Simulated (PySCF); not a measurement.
## Löwdin shares of the frontier orbitals

Mo(H2O)(CO)5, C₅H₂MoO₆ (singlet state).
Geometry (PBE0-D3(BJ)/def2-SVP, Å), atoms numbered from 1 in this order:
```xyz
14
C5H2MoO6 angstrom
Mo     0.0526   -0.0028   -0.1326
O      0.0445   -0.0215    2.2026
H     -0.4241   -0.7830    2.5628
H     -0.3965    0.7517    2.5728
C      0.0828    0.0115   -2.0911
O      0.0989    0.0188   -3.2427
C      2.1056   -0.0205   -0.1412
O      3.2467   -0.0319   -0.2108
C     -1.9846    0.0153   -0.2172
O     -3.1258    0.0279   -0.3253
C      0.0827    2.0399   -0.1724
O      0.1019    3.1823   -0.2519
C      0.0476   -2.0454   -0.2037
O      0.0484   -3.1862   -0.3060
```

Method: TDDFT CAM-B3LYP/def2-SVPD, vertical, gas phase, core orbitals frozen in the response, def2 core potentials past Kr (PySCF 2.14.0, density-fitted response routines). Spin–orbit coupling is left out.

Frontier orbitals with the atoms that hold most of them (Löwdin shares over 4%, at most four atoms; ? is withheld):

| orbital | ε (eV) | atoms |
| --- | --- | --- |
| HOMO-3 | -12.74 | O2 25%, C7 17%, C9 16%, Mo1 10% |
| HOMO-2 | -7.90 | Mo1 52%, C9 7%, C11 6%, C13 6% |
| HOMO-1 | -7.62 | Mo1 55%, O6 8%, C5 8%, C11 7% |
| HOMO | -7.52 | ? |
| LUMO | -1.49 | ? |
| LUMO+1 | -0.27 | C13 24%, C11 24%, O14 17%, O12 17% |
| LUMO+2 | -0.23 | C9 24%, C7 24%, O10 17%, O8 17% |

**Question.** Give the leading atoms of the LUMO.

**Answer.** Mo1 (bonded to 5 C and O) 22%; O2 (bonded to Mo and 2 H) 10%; C13 (bonded to Mo and O) 9%; C11 (bonded to Mo and O) 9%. By element: molybdenum 22%, carbon 18% or more, oxygen 10% or more.

**Question.** Which atoms hold the HOMO, and with what shares?

**Answer.** Mo1 (bonded to 5 C and O) 54%; C5 (bonded to Mo and O) 8%; O6 (bonded to C) 8%; C9 (bonded to Mo and O) 7%. By element: molybdenum 54%, carbon 16% or more, oxygen 8% or more.

**Question.** How does S1 compare with the orbital gap of 6.03 eV?

**Answer.** S1 is at 2.84 eV (f = 0.020), 3.19 eV below the gap, made of HOMO→LUMO (90%). 

**Question.** One configuration dominates each of S1, S5 and S6. Which, and how do the shares of the two leading atoms of either orbital change from the occupied to the empty one?

**Answer.** 
- S1 (2.84 eV, f 0.020), HOMO→LUMO (90%): Mo1 54% → 22%, C5 8% → at most 9%, O2 at most 8% → 10%; the Löwdin share of molybdenum is 54% in HOMO and 22% in LUMO
- S5 (3.73 eV, f 0.0000), HOMO-1→LUMO+1 (80%): Mo1 55% → at most 17%, O6 8% → at most 17%, C13 at most 8% → 24%, C11 7% → 24%; the Löwdin share of molybdenum is 55% in HOMO-1 and at most 17% in LUMO+1
- S6 (3.90 eV, f 0.0025), HOMO→LUMO+1 (96%): Mo1 54% → at most 17%, C5 8% → at most 17%, C13 at most 8% → 24%, C11 at most 8% → 24%; the Löwdin share of molybdenum is 54% in HOMO and at most 17% in LUMO+1

Hardware: one thread of an AMD EPYC, on a shared host. Cost: 17 min of wall time (with the writing of density and orbital grids), 1.8 GiB resident at most.
